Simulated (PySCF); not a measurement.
H₄GeSe (SMILES [GeH3][SeH]), singlet, at a GFN2-xTB geometry.

PySCF was given this input:
```python
from pyscf import gto, scf, solvent

mol = gto.M(
    atom='''
Ge   -1.06809361    0.37189054    0.10719486
Se    1.09227655   -0.42050576   -0.12420499
H    -1.29571974    1.58568278   -0.74626518
H    -1.99218069   -0.71874003   -0.33211227
H    -1.36794473    0.72759380    1.53459331
H     1.69743785    0.80216221    0.33651800
''',
    basis='cc-pvdz',
    verbose=4,
)

mf = scf.RHF(mol)
mf = mf.PCM()
mf.with_solvent.method = 'IEF-PCM'
mf.with_solvent.eps = 19.264
mf.with_solvent.vdw_scale = 1.4
mf.kernel()
```

### Question
Give the total energy at the level HF/cc-pVDZ, IEF-PCM(2-propanol) (PySCF).

### Answer
-4477.489661 Ha

### Question
What is the computed dipole moment (HF/cc-pVDZ, IEF-PCM(2-propanol))?

### Answer
1.49 D

### Question
What is the computed number of basis functions (HF/cc-pVDZ, IEF-PCM(2-propanol))?

### Answer
74

### Question
What Mulliken (on the basis functions themselves) charges in atom order does HF/cc-pVDZ, IEF-PCM(2-propanol) give?

### Answer
Ge1 0.50, Se2 -0.26, H3 -0.10, H4 -0.10, H5 -0.10, H6 0.07

### Question
Predict the HOMO energy from HF/cc-pVDZ, IEF-PCM(2-propanol).

### Answer
-9.56 eV

### Question
Predict the nuclear repulsion energy from HF/cc-pVDZ, IEF-PCM(2-propanol).

### Answer
319.5649 Eh

### Question
Roughly what does it cost on one core?

### Answer
about 12 core-seconds (a rough figure).
